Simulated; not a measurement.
Consider the substitution at a C–B bond: `CB(P)C[SiH3]` + `N1[SiH2]P1` → `[SiH3]CN1[SiH2]P1` + `CBP`.

Computed with an electronic-structure code on PBE0-D4/def2-TZVP structures; ΔE is electronic, products minus reactants. CCSD(T)/CBS adds triple-zeta CCSD(T) − MP2 to the extrapolated MP2 energy (def2 sets, frozen cores). DFT in def2-TZVPP. Each species was taken in one conformer, which may not be the lowest.

Problem. Is it downhill or uphill in electronic energy at CCSD(T)/CBS, and by how much? (Best estimate.)

Solution. The calculation gave: Uphill: ΔE = +96.3 kJ/mol.

Problem. What do these levels give: PBE-D4, revPBE-D4, PBE0-D4, ωB97X-V, PBE0, CAM-B3LYP? (An estimate is asked.)

Solution. Computed: PBE-D4 91.4, revPBE-D4 89.6, PBE0-D4 94.7, ωB97X-V 92.0, PBE0 94.4, CAM-B3LYP 88.7 kJ/mol.

Largest T1 diagnostic among the species: 0.015.

Leaving LDA and LC-ωPBE aside and taking each functional with its dispersion term where it has one, the values, not all of them listed here, spread over 16.0 kJ/mol, from BLYP-D4 to B97M-V. In def2-TZVPP, CCSD(T) changes the Hartree–Fock value by +8.4 kJ/mol (the triples alone add +0.2 kJ/mol) and MP2 changes it by +10.8 kJ/mol. From BLYP to BHLYP (50 % exact exchange), in def2-TZVPP and without D4, ΔE moves by +6.3 kJ/mol.

Wall times of runs on species here (7 to 15 atoms): revPBE-D4/def2-TZVPP single point (4 runs), 1.6 to 3.5 s each; PBE0-D4/def2-TZVP vibrational analysis (4 runs), 56 s to 4.5 min each. They ran on 2 to 4 threads of various Arm Neoverse and Intel Xeon processors. The hosts were shared with other jobs. The program was a development build.
